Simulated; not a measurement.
**Two structures, one formula**

The two ends of one reaction step of C$_{2}$H$_{7}$AlO$_{2}$, closed shell (PBE0-D4/def2-TZVP).

A:

Al1  (-0.608, -0.577, 0.743)
C2  (0.340, 0.965, 0.034)
C3  (0.996, 0.774, -1.334)
H4  (1.734, -0.031, -1.319)
O5  (-1.348, -0.446, 2.266)
O6  (-0.665, -2.000, -0.182)
H7  (-0.368, 1.803, 0.005)
H8  (1.087, 1.265, 0.778)
H9  (1.507, 1.682, -1.669)
H10  (0.263, 0.510, -2.100)
H11  (-1.838, -1.135, 2.708)
H12  (-1.101, -2.810, 0.070)
(Å)

B:

```
12
angstrom
Al 0.1172 -1.0610 0.4797
C -0.1004 1.4739 -0.1889
C 0.7632 0.9460 -1.0555
H 1.5078 -1.6650 0.0303
O -0.0278 -0.5075 2.0883
O -1.3326 -1.4747 -0.3341
H -1.1712 1.3807 -0.3375
H 0.2344 2.0077 0.6922
H 1.8348 1.0428 -0.9233
H 0.4231 0.4218 -1.9425
H -0.8866 -0.4105 2.4962
H -1.3620 -2.1540 -1.0046
```

Program: an electronic-structure code. Basis: def2-TZVPP. Cores are frozen in the correlated methods. B3LYP uses VWN-RPA correlation.

Which structure is lower at CCSD(T), and by how much? (To be estimated.)

The calculation gives: A, by 24.82 kcal/mol (electronic energy, against the other). By their contacts, A is C₂H₇AlO₂ ([CH3][CH2][Al]([OH])[OH]) and B is a complex of AlH₃O₂ ([OH][AlH][OH]) + C₂H₄ (C=C).

All methods give the same order:

| method | E(B) − E(A) (kcal/mol) |
| --- | --- |
| SPW92 | 30.14 |
| PBE-D4 | 26.54 |
| BLYP-D4 | 22.71 |
| r2SCAN-D4 | 26.23 |
| B97M-V | 24.30 |
| PBE0-D4 | 27.95 |
| B3LYP-D4 | 24.38 |
| r2SCAN0-D4 | 27.46 |
| BHLYP-D4 | 25.32 |
| CAM-B3LYP-D4 | 26.01 |
| wB97X-V | 26.75 |
| wB97M-V | 25.33 |
| B2PLYP | 25.74 |
| PBE-QIDH | 28.80 |
| RPA on PBE | 23.90 |
| HF | 22.48 |
| MP2 | 27.19 |
| CCSD | 25.37 |
| CCSD(T) | 24.82 |

No T1 diagnostic of these runs exceeds 0.012.

Labels in which every atom is bracketed show which atoms are joined, not bond orders.

For scale, one of the runs: CCSD(T)/def2-TZVPP, 264 basis functions, launched by `dft run in.yaml --threads 8 --pin off --events-out ev --progress --plain --max-ram 19148MiB`. The run took 95 s on 8 CPU threads of an Arm Neoverse V1 (shared host), with 6.5 GiB of host memory at its peak.
